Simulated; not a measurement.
A set of 12 reactions (group exchange), with CCSD(T)/CBS values in kJ/mol:

```tsv
reaction	ΔE
`[CH3][AlH][SiH](C)S` + `C=C=NC` → `[CH3][AlH][SiH2]C` + `C=C=NCS`	113.8
`[SeH][SiH]1BO1` + `C=CCN` → `C=CC(N)[SeH]` + `B1O[SiH2]1`	99.0
`BNCS` + `C1N[SiH2]1` → `SC[SiH]1CN1` + `BN`	-71.8
`F[Si](F)(Cl)O[SiH3]` + BH₃ → `B[Si](F)(Cl)O[SiH3]` + H–F	163.7
`[CH3][GeH2][CH2]S` + SiH₄ → `[SiH3][GeH2][CH2]S` + CH₄	-32.9
`NB(S)[SiH2][SiH3]` + `C=NC(C)=N` → `CB(N)[SiH2][SiH3]` + `C=NC(=N)S`	74.0
`NB([SiH3])CF` + `[SbH3]` → `N[B]([SiH3])[SbH2]` + `CF`	-9.9
`N=C(Cl)C=O` + `C[SiH](O)Cl` → `O=CC[SiH](O)Cl` + `N=CCl`	13.6
`C=C[Si@@H](O)[Si@@H](O)F` + `FC(F)=CCl` → `O[Si@H](Cl)[Si@@H](O)F` + `C=CC=C(F)F`	-176.7
`C=C(O)F` + `C#C` → `C#CC(=C)O` + H–F	-50.7
`NB(O)C=O` + SiH₄ → `O=CB(O)[SiH3]` + NH₃	130.1
`F[B]([ZnH])CCl` + `[SiH3]S` → `FB(CCl)[SiH2]S` + `[ZnH2]`	-4.2
```

Calculated with an electronic-structure code (gas phase, PBE0-D4/def2-TZVP geometries, no zero-point term in ΔE). CCSD(T)/CBS is the MP2 limit (def2-TZVPP, def2-QZVPP) plus CCSD(T) − MP2 in def2-TZVPP, frozen cores. This one scheme is used for every species. Functionals use def2-TZVPP. B3LYP here is the variant with VWN-RPA as its local correlation; programs differ in this. def2 core potentials past Kr. For Ge, Sb, Se outer-core shells are correlated without core-valence functions, which leaves a few kJ/mol of doubt a bond. Scalar relativity is left out up to krypton. One conformer a species, not always the lowest.

**Question.** Give the mean, mean absolute and largest difference (level minus CCSD(T)/CBS, kJ/mol) for: B3LYP-D4, ωB97X-V, ωB97M-V, B2PLYP, PBE, B3LYP, MP2/def2-TZVPP, CCSD/def2-TZVPP, HF/def2-QZVPP, MP2/def2-QZVPP, SCS-MP2/def2-QZVPP, HF/CBS(def2), MP2/CBS(def2), CCSD/CBS(def2). (Estimate.)

**Answer.** Computed: 
```csv
level,mean,mean absolute,largest
B3LYP-D4,0.8,3.8,9.7
ωB97X-V,2.8,4.5,18.9
ωB97M-V,3.2,4.5,17.3
B2PLYP,3.3,4.3,9.3
PBE,-1.5,6.2,-19.3
B3LYP,4.3,6.0,15.0
MP2/def2-TZVPP,0.1,3.8,7.8
CCSD/def2-TZVPP,3.0,4.0,8.9
HF/def2-QZVPP,11.4,13.3,35.4
MP2/def2-QZVPP,-0.5,4.2,-10.3
SCS-MP2/def2-QZVPP,1.9,3.3,10.6
HF/CBS(def2),11.4,13.4,35.9
MP2/CBS(def2),-1.1,4.3,-12.2
CCSD/CBS(def2),1.7,2.1,4.1
```

The largest T1 diagnostic in the set is 0.017, for `B1O[SiH2]1` (customary mark 0.02).

CCSD(T)/CBS is a level of theory with its own doubt, and the functionals carry their triple-zeta basis error, so these figures describe this set and don't rank the functionals.

Wall-clock times of runs on species here (2 to 15 atoms): PBE0-D4/def2-TZVPP single point (46 runs), 0.15 to 5.5 s each on 2 to 4 threads, plus one NVIDIA H100 GPU for one of the runs; B97M-V/def2-TZVPP single point (32 runs), 0.45 to 75 s each on 2 to 4 threads; MP2/def2-QZVPP single point (34 runs), 4.6 to 47 s each on 2 to 4 threads, plus one NVIDIA H100 GPU for one of the runs; CCSD(T)/def2-TZVPP single point (44 runs), 0.25 s to 13 min each on 2 to 4 threads, plus one NVIDIA H100 GPU for one of the runs. They ran on various AMD EPYC, Arm Neoverse and Intel Xeon processors (where recorded). Some hosts and some GPUs were shared with other jobs. The program was a development build.
